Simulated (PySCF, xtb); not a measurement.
B(Cl)3(OH2) (BCl₃H₂O), SMILES ClB(Cl)Cl.O (of its parts, which are bonded in the computed structure), neutral, multiplicity 1.

Geometry: ωB97X-D3(BJ)/def2-SVP. The structure was generated by enumeration; whether it is a known compound was not checked.

Computed with IEF-PCM-M06-2X/def2-SVP in PySCF.

The values are the electrostatic part of the solvation free energy, E(continuum) − E(gas) at the gas-phase geometry, in a cavity of scaled van der Waals radii (PySCF's table); cavitation and dispersion terms are not included. In vacuum the orbital gap is 10.19 eV. The dipole moment in vacuum is 4.97 D.

```csv
solvent,ε,ΔG(elec) (kcal/mol),dipole (D),gap (eV)
water,78.36,-13.2,6.12,11.77
"N,N-dimethylformamide",37.22,-12.9,6.09,11.74
dichloromethane,8.93,-11.1,5.94,11.54
```

For comparison, GFN2-xTB/ALPB(water) (xtb, at the GFN2-xTB geometry, all terms of that model) gives -17.6 kcal/mol.
